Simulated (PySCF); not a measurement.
## Partial charges of `Cc1sc([S-])c(C)c1F`

C6H6FS2 (charge -1).
Numbering: `[CH3:1][c:2]1[s:3][c:4]([S-:5])[c:6]([CH3:7])[c:8]1[F:9]` (hydrogens: H10, H11, H12 on C1; H13, H14, H15 on C7)

Cartesian coordinates in Å at the GFN2-xTB level; atoms count from 1:
```
atom  x, y, z in Å
C1    -2.708    0.364    0.212
C2    -1.239    0.465   -0.010
S3    -0.489    1.916   -0.629
C4     1.146    1.189   -0.575
S5     2.508    2.037   -1.058
C6     1.054   -0.102   -0.097
C7     2.232   -1.006    0.077
C8    -0.272   -0.467    0.203
F9    -0.580   -1.712    0.686
H10   -3.038    1.062    0.986
H11   -2.958   -0.648    0.525
H12   -3.256    0.597   -0.703
H13    3.103   -0.532   -0.371
H14    2.055   -1.970   -0.404
H15    2.436   -1.186    1.136
```

Density: PBE0/pcSseg-1 (PySCF); schemes: Mulliken, IAO, Hirshfeld and ESP-fitted. Geometry: GFN2-xTB; no solvent, vibrations or thermal averaging. The pcSseg-1 basis has no diffuse functions, a weakness for an anion.

Task: Give the atomic charges in each scheme.

Result: In e:

```json
{"atom": "C1", "environment": "benzylic-type carbon", "Mulliken": "-0.118", "IAO": "-0.415", "Hirshfeld": "-0.139", "ESP-fitted": "-0.263"}
{"atom": "C2", "environment": "substituted aromatic carbon", "Mulliken": "-0.610", "IAO": "-0.251", "Hirshfeld": "-0.099", "ESP-fitted": "-0.032"}
{"atom": "S3", "environment": "thiophene-type sulfur", "Mulliken": "+0.201", "IAO": "+0.183", "Hirshfeld": "-0.023", "ESP-fitted": "-0.100"}
{"atom": "C4", "environment": "substituted aromatic carbon", "Mulliken": "-0.386", "IAO": "-0.210", "Hirshfeld": "-0.067", "ESP-fitted": "-0.233"}
{"atom": "S5", "environment": "thiolate sulfur", "Mulliken": "-0.442", "IAO": "-0.494", "Hirshfeld": "-0.485", "ESP-fitted": "-0.538"}
{"atom": "C6", "environment": "substituted aromatic carbon", "Mulliken": "-0.257", "IAO": "-0.130", "Hirshfeld": "-0.087", "ESP-fitted": "+0.239"}
{"atom": "C7", "environment": "benzylic-type carbon", "Mulliken": "-0.107", "IAO": "-0.419", "Hirshfeld": "-0.141", "ESP-fitted": "-0.313"}
{"atom": "C8", "environment": "aromatic C–F carbon", "Mulliken": "+0.448", "IAO": "+0.233", "Hirshfeld": "+0.027", "ESP-fitted": "-0.025"}
{"atom": "F9", "environment": "aryl fluorine", "Mulliken": "-0.325", "IAO": "-0.308", "Hirshfeld": "-0.119", "ESP-fitted": "-0.173"}
{"atom": "H10", "environment": "methyl hydrogen", "Mulliken": "+0.104", "IAO": "+0.130", "Hirshfeld": "+0.023", "ESP-fitted": "+0.073"}
{"atom": "H11", "environment": "methyl hydrogen", "Mulliken": "+0.097", "IAO": "+0.144", "Hirshfeld": "+0.030", "ESP-fitted": "+0.084"}
{"atom": "H12", "environment": "methyl hydrogen", "Mulliken": "+0.102", "IAO": "+0.132", "Hirshfeld": "+0.024", "ESP-fitted": "+0.077"}
{"atom": "H13", "environment": "methyl hydrogen", "Mulliken": "+0.116", "IAO": "+0.160", "Hirshfeld": "+0.017", "ESP-fitted": "+0.072"}
{"atom": "H14", "environment": "methyl hydrogen", "Mulliken": "+0.086", "IAO": "+0.123", "Hirshfeld": "+0.019", "ESP-fitted": "+0.064"}
{"atom": "H15", "environment": "methyl hydrogen", "Mulliken": "+0.091", "IAO": "+0.124", "Hirshfeld": "+0.020", "ESP-fitted": "+0.069"}
```

Mean size of the charges over all atoms: Mulliken 0.233 e, IAO 0.230 e, ESP-fitted 0.157 e, Hirshfeld 0.088 e. Each set sums to the total charge, -1, to within 0.001 e. The ESP scheme is a least-squares fit of atom-centred charges to the potential on four shells outside the van der Waals surface, with the total charge fixed.

Lowest charge. The schemes don't all agree: Mulliken C2 (-0.610); IAO S5 (-0.494); Hirshfeld S5 (-0.485); ESP-fitted S5 (-0.538).

Highest charge. The schemes don't all agree: Mulliken C8 (+0.448); IAO C8 (+0.233); Hirshfeld H11 (+0.030); ESP-fitted C6 (+0.239).

Task: Sum the charges by element, for elements with more than one atom.

Result: 
```csv
element,atoms,Mulliken,IAO,Hirshfeld,ESP-fitted
C,6,-1.030,-1.193,-0.507,-0.627
S,2,-0.241,-0.312,-0.508,-0.638
H,6,+0.597,+0.813,+0.134,+0.438
```

Task: How closely do the schemes follow one another over all atoms?

Result: Correlation coefficient and root-mean-square difference: IAO with Hirshfeld 0.82, 0.163 e; Hirshfeld with ESP-fitted 0.81, 0.119 e; Mulliken with IAO 0.80, 0.167 e; IAO with ESP-fitted 0.75, 0.165 e; Mulliken with Hirshfeld 0.65, 0.216 e; Mulliken with ESP-fitted 0.43, 0.261 e.

Task: How many electrons does the Mulliken scheme count on C4?

Result: Z − q = 6 − (-0.386) = 6.386.

A run of the PBE0/pcSseg-1 NMR shielding calculation behind this (15 atoms in its input) took 35 s of wall time on one thread of Intel Xeon at 2.6 GHz, with a peak memory of 0.87 GiB. The host was shared with other jobs.
